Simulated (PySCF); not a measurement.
The aim was a calculation of C2H6Cl2O2Si (SMILES CO[Si](Cl)(Cl)OC), singlet, geometry from GFN2-xTB with CASSCF(10,8)/STO-3G (PySCF).

Input for PySCF:
```python
from pyscf import gto, scf, mcscf
import numpy

mol = gto.Mole()
mol.atom = '''
    C    -2.251739    0.703694    1.233911
    O    -0.856559    0.522263    1.179059
    Si    0.073588   -0.105260    0.015019
    Cl   -0.273962   -2.048862   -0.279638
    Cl   -0.190582    0.952520   -1.688290
    O     1.596306   -0.067748    0.523508
    C     2.404583    1.019672    0.905619
    H    -2.761116   -0.260515    1.195426
    H    -2.590118    1.321231    0.400108
    H    -2.476085    1.201329    2.176429
    H     1.962589    1.539852    1.755539
    H     2.519963    1.718271    0.075332
    H     3.376743    0.614970    1.183956
'''
mol.basis = 'sto-3g'
mol.charge = 0
mol.spin = 0
mol.verbose = 4
mol.build()

mf = scf.RHF(mol)
mf.kernel()
mc = mcscf.CASSCF(mf, 8, 11)
mc.fix_spin_(ss=0.0)
mc.kernel()
occ = numpy.linalg.eigvalsh(mc.fcisolver.make_rdm1(mc.ci, mc.ncas, mc.nelecas))[::-1]
ss = mc.fcisolver.spin_square(mc.ci, mc.ncas, mc.nelecas)[0]
print('natural occupations', occ.round(4), ' <S^2>', round(ss, 4))
```

The log (banner, timings and long lists left out):

```
******** <class 'pyscf.scf.hf.RHF'> ********
method = RHF
initial guess = minao
damping factor = 0
level_shift factor = 0
DIIS = <class 'pyscf.scf.diis.CDIIS'>
diis_start_cycle = 1
diis_space = 8
diis_damp = 0
SCF conv_tol = 1e-09
SCF conv_tol_grad = None
SCF max_cycles = 50
direct_scf = True
direct_scf_tol = 1e-13
Set gradient conv threshold to 3.16228e-05
Initial guess from minao.
init E= -1421.41385758911
  HOMO = -0.402845244826222  LUMO = 0.0871600579632852  gap/eV = 13.33372
cycle= 1 E= -1420.76615093399  delta_E= 0.648  |g|= 0.617  |ddm|=  4.4
  HOMO = -0.29305835346635  LUMO = 0.268895295301391  gap/eV = 15.29154
cycle= 2 E= -1420.90000943926  delta_E= -0.134  |g|= 0.176  |ddm|= 1.14
  HOMO = -0.372163810540022  LUMO = 0.296484400445676  gap/eV = 18.19484
cycle= 3 E= -1420.91016173405  delta_E= -0.0102  |g|= 0.0331  |ddm|= 0.283
  HOMO = -0.366517105920895  LUMO = 0.298667557087963  gap/eV = 18.10060
cycle= 4 E= -1420.91079292069  delta_E= -0.000631  |g|= 0.0053  |ddm|= 0.0763
  HOMO = -0.369849580060693  LUMO = 0.295956940332287  gap/eV = 18.11752
cycle= 5 E= -1420.91081207953  delta_E= -1.92e-05  |g|= 0.0012  |ddm|= 0.0154
  HOMO = -0.369869621029337  LUMO = 0.295863712631607  gap/eV = 18.11553
cycle= 6 E= -1420.91081301489  delta_E= -9.35e-07  |g|= 0.000228  |ddm|= 0.00341
  HOMO = -0.369855051431752  LUMO = 0.295867088296312  gap/eV = 18.11522
cycle= 7 E= -1420.91081304727  delta_E= -3.24e-08  |g|= 7.4e-05  |ddm|= 0.000614
  HOMO = -0.369875431279384  LUMO = 0.29586301189198  gap/eV = 18.11567
cycle= 8 E= -1420.91081305141  delta_E= -4.14e-09  |g|= 2.22e-05  |ddm|= 0.00023
  HOMO = -0.369876054322868  LUMO = 0.295862178726616  gap/eV = 18.11566
cycle= 9 E= -1420.91081305189  delta_E= -4.8e-10  |g|= 2.46e-06  |ddm|= 0.0001
  HOMO = -0.369876374749214  LUMO = 0.295862437673168  gap/eV = 18.11568
Extra cycle  E= -1420.91081305189  delta_E= 9.09e-13  |g|= 1e-06  |ddm|= 5.78e-06
converged SCF energy = -1420.91081305189
Traceback (most recent call last):
  File "input.py", line 30, in <module>
  File "site-packages/pyscf/mcscf/mc1step.py", line 870, in kernel
  File "site-packages/pyscf/mcscf/casci.py", line 875, in check_sanity
  File "site-packages/pyscf/mcscf/casci.py", line 825, in ncore
AssertionError
```

Task: Find the mistake and give the fix.

Result: The active electrons leave an odd number for the core. The run stops with an error: `AssertionError`. Mend: 10 active electrons.
```diff
 mf.kernel()
-mc = mcscf.CASSCF(mf, 8, 11)
+mc = mcscf.CASSCF(mf, 8, 10)
 mc.fix_spin_(ss=0.0)
```
The mended run converges to -1420.95530 Eh.
